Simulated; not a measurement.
Isolated molecules relaxed with PBE0-D4/def2-TZVP; ΔE leaves out vibrations. CCSD(T)/CBS adds triple-zeta CCSD(T) − MP2 to the extrapolated MP2 energy (def2 sets, frozen cores). This one scheme is used for every species. DFT in def2-TZVPP. Each species was taken in one conformer, which may not be the lowest.

Consider the cleavage of the Si–Si bond: `N[SiH2][Si](N)(Cl)Cl` + `O=CO` → `N[SiH2]OC=O` + `N[SiH](Cl)Cl`.

CCSD(T)/CBS gives -1.09 eV.

(1) Another level gave -1.14 eV. Which?
A. HF/def2-TZVPP
B. SCS-MP2/def2-TZVPP
C. r2SCAN/def2-TZVPP
D. CCSD/def2-TZVPP

Largest T1 diagnostic among the species: 0.016.

Results:

(1) D. CCSD/def2-TZVPP -1.14, SCS-MP2/def2-TZVPP -1.19, HF/def2-TZVPP -1.34, r2SCAN -1.04 eV.

From PBE to PBE0 (25 % exact exchange), in def2-TZVPP and without D4, ΔE moves by −0.09 eV. In def2-TZVPP, CCSD(T) changes the Hartree–Fock value by +0.24 eV (the triples alone add +0.04 eV) and MP2 changes it by +0.19 eV. The D4 term adds +0.10 eV with B3LYP and +0.06 eV with PBE0; it sums over pairs of atoms, weighted by their polarisabilities, and B3LYP, whose exchange is more repulsive, gets the larger term.

B3LYP here is the variant with VWN-RPA as its local correlation; programs differ in this.

CCSD(T)/CBS has its own doubt, a few kJ/mol and more with outer-core shells, so smaller differences from it don't rank the levels.

Wall times of runs on species here (5 to 12 atoms): PBE0-D4/def2-TZVPP single point (4 runs), 1.4 to 6.5 s each on 2 to 4 threads, plus one NVIDIA H100 GPU for one of the runs; PBE0-D4/def2-TZVP vibrational analysis (2 runs), 51 to 90 s each on 2 threads. They ran on various AMD EPYC and Intel Xeon processors. The hosts and some GPUs were shared, and the program was a development build.
